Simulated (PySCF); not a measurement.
## SMILES C=CC=C=C=CCC, C$_{8}$H$_{10}$

Molfile (atoms numbered from 1):
```
C8H10
     RDKit          3D

 18 17  0  0  0  0  0  0  0  0999 V2000
    4.2956    0.3973   -0.8891 C   0  0  0  0  0  0  0  0  0  0  0  0
    3.0117    0.1413   -0.6402 C   0  0  0  0  0  0  0  0  0  0  0  0
    2.2017    0.9377    0.2413 C   0  0  0  0  0  0  0  0  0  0  0  0
    0.9280    0.6790    0.4891 C   0  0  0  0  0  0  0  0  0  0  0  0
   -0.2802    0.4387    0.7222 C   0  0  0  0  0  0  0  0  0  0  0  0
   -1.5453    0.1683    0.9566 C   0  0  0  0  0  0  0  0  0  0  0  0
   -2.2850   -0.9717    0.3295 C   0  0  0  0  0  0  0  0  0  0  0  0
   -3.4874   -0.4705   -0.4714 C   0  0  0  0  0  0  0  0  0  0  0  0
    4.8806   -0.2152   -1.5530 H   0  0  0  0  0  0  0  0  0  0  0  0
    4.8026    1.2315   -0.4318 H   0  0  0  0  0  0  0  0  0  0  0  0
    2.5205   -0.7021   -1.1086 H   0  0  0  0  0  0  0  0  0  0  0  0
    2.6744    1.7878    0.7190 H   0  0  0  0  0  0  0  0  0  0  0  0
   -2.1150    0.8005    1.6270 H   0  0  0  0  0  0  0  0  0  0  0  0
   -1.6141   -1.5358   -0.3210 H   0  0  0  0  0  0  0  0  0  0  0  0
   -2.6392   -1.6422    1.1195 H   0  0  0  0  0  0  0  0  0  0  0  0
   -3.1592    0.1861   -1.2745 H   0  0  0  0  0  0  0  0  0  0  0  0
   -4.1714    0.0837    0.1685 H   0  0  0  0  0  0  0  0  0  0  0  0
   -4.0271   -1.3078   -0.9081 H   0  0  0  0  0  0  0  0  0  0  0  0
  1  2  2  0
  2  3  1  0
  3  4  2  0
  4  5  2  0
  5  6  2  0
  6  7  1  0
  7  8  1  0
  1  9  1  0
  1 10  1  0
  2 11  1  0
  3 12  1  0
  6 13  1  0
  7 14  1  0
  7 15  1  0
  8 16  1  0
  8 17  1  0
  8 18  1  0
M  END
```

The calculation used GIAO B97-2/pcSseg-1 magnetisability, rotational g tensor and spin-rotation constants, non-relativistic, gas phase (PySCF 2.14.0). Geometry: GFN2-xTB.

Give the nuclear spin-rotation constants along the inertial axes (H = +C I·J) beside the isotropic shieldings.

Rotational constants 7.2608, 0.6427, 0.6103 GHz. A star marks the isotopologue with that one atom substituted, in its own axes.
```csv
atom,isotope,Caa (kHz),Cbb (kHz),Ccc (kHz),mean (kHz),σ (ppm)
H9,1H,-0.390,0.023,-0.065,-0.144,26.3
H10,1H,-0.311,0.013,-0.062,-0.120,26.3
H11,1H,-0.367,0.028,-0.059,-0.133,25.3
H12,1H,-0.352,0.020,-0.059,-0.130,25.5
H13,1H,-0.368,0.020,-0.063,-0.137,26.0
H14,1H,-0.429,-0.005,-0.068,-0.167,29.5
H15,1H,-0.503,-0.065,-0.004,-0.191,29.3
H16,1H,-0.601,-0.068,-0.006,-0.225,30.7
H17,1H,-0.411,-0.020,-0.068,-0.166,30.6
H18,1H,-0.492,-0.018,-0.061,-0.190,30.5
C1,13C*,2.234,0.273,0.100,0.869,63.9
C2,13C*,2.524,0.301,0.108,0.978,44.0
C3,13C*,2.468,0.227,0.104,0.933,72.7
C4,13C*,2.958,0.249,0.214,1.141,11.6
C5,13C*,2.540,0.254,0.222,1.005,20.1
C6,13C*,2.549,0.242,0.101,0.964,65.9
C7,13C*,1.311,0.102,0.100,0.504,151.3
C8,13C*,1.002,0.093,0.085,0.394,168.4
```
For the geometry as given, no vibrational averaging.

How do the rotational constants and the g tensor change when H9, H10, H11, H12, H13, H14, H15, H16, H17, H18 are replaced by deuterium?

Constants 5.5857, 0.5512, 0.5223 GHz; g -0.0662, -0.0047, 0.0006, against -0.0861, -0.0053, 0.0006 before.

Run time: the PySCF run behind this (18 atoms in its input) took 30 s (wall time) on one thread of Arm Neoverse V1, with a peak memory of 0.81 GiB. The host was shared with other jobs.
